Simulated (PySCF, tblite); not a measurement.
Isomers of C7H14NOP, one GFN2-xTB conformer each. Single-point energies are computed at PBE0/pcSseg-1 (PySCF, gas phase, no added dispersion term), electronic only.

**Question.** Rank them by PBE0/pcSseg-1 energy, lowest first (kcal/mol).
A. `[CH3:1][N:2]([CH3:3])[P:4]1[CH2:5][CH2:6][C:7](=[O:8])[CH2:9][CH2:10]1` with C1–N2–P4–C5 -69°, N2–P4–C5–C6 -157°, P4–C5–C6–C7 64°, C5–C6–C7–O8 119°, C6–C7–C9–C10 61°
B. `[CH3:1][CH2:2][P@@:3](=[NH:4])([C:5]([CH3:6])=[O:7])[CH:8]1[CH2:9][CH2:10]1` with C1–C2–P3–N4 68°, C2–P3–C5–C6 -125°, C2–P3–C8–C9 166°
C. `[CH3:1][P:2]([CH2:3][CH2:4][C:5]#[N:6])[CH2:7][CH2:8][CH2:9][OH:10]` with C1–P2–C3–C4 -80°, P2–C3–C4–C5 -177°, C1–P2–C7–C8 76°, P2–C7–C8–C9 178°, C7–C8–C9–O10 65°

**Answer.** A (0.0), C (7.3), B (24.0).

As drawn, the highest has a three-membered ring and an N–H bond, which the lowest lacks. GFN2-xTB itself gives, in the same order: 0.0, 36.3, 30.2. Both levels put the same isomer lowest; measured from each level's own lowest isomer, the values differ by up to 29.0 kcal/mol (CP(CCC#N)CCCO: 36.3 against 7.3).

**Question.** Which frontier levels, dipoles and rotational constants go with these structures?

**Answer.** 
```tsv
SMILES	HOMO (eV, PBE0/pcSseg-1)	LUMO (eV)	dipole (D)	A, B, C (MHz)
CN(C)P1CCC(=O)CC1	-5.89	-0.44	3.00	2415, 705.7, 612.7
CP(CCC#N)CCCO	-6.89	0.57	5.12	2350, 396.7, 369.9
CC[P@@](=N)(C(C)=O)C1CC1	-6.62	-1.07	1.96	1330, 1003, 797.7
```

**Question.** What happens when harmonic zero-point energies from GFN2-xTB frequencies are added?

**Answer.** 
| SMILES | ZPE (kcal/mol) | electronic (kcal/mol) | with ZPE (kcal/mol) |
| --- | --- | --- | --- |
| CN(C)P1CCC(=O)CC1 | 126.1 | 0.0 | 0.0 |
| CP(CCC#N)CCCO | 123.9 | 7.3 | 5.1 |
| CC[P@@](=N)(C(C)=O)C1CC1 | 123.0 | 24.0 | 20.8 |

The zero-point energies span 3.1 kcal/mol. The order is unchanged.

Wall-clock times with 24 atoms in the input, where recorded: PBE0/pcSseg-1 NMR shielding in PySCF (3 runs), 33 to 63 s each. They ran on one thread of AMD EPYC 9R45 or Arm Neoverse V1 (where recorded). The times give a sense of scale. Some hosts were shared, so the times are rough.
